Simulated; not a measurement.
Results of a calculation; reference values are marked as such.
Cl III, 15 electrons, occupied as [Ne] 3s2 3p(up 1.875, down 1.125) (fractional occupations, a model configuration). Level of theory: scalar-relativistic Kohn-Sham, BLYP, spin-polarised, spherical densities, finite nucleus; Fermi nuclear charge, rms radius 3.3654 fm (a radial shooting solver on a logarithmic mesh with Libxc functionals).

X-ray form factor f0, the Fourier transform of the density (f0(0) = 15):

| sin(theta)/lambda (1/angstrom) | f0 (electrons) |
|---|---|
| 0.05 | 14.720 |
| 0.1 | 13.955 |
| 0.15 | 12.884 |
| 0.2 | 11.716 |
| 0.25 | 10.613 |
| 0.3 | 9.663 |
| 0.4 | 8.263 |
| 0.5 | 7.321 |
| 0.6 | 6.574 |
| 0.8 | 5.217 |
| 1 | 4.008 |
| 1.25 | 2.876 |
| 1.5 | 2.165 |
| 2 | 1.505 |

Cost: the calculation behind this took 0.21 s on one thread (processor not recorded).
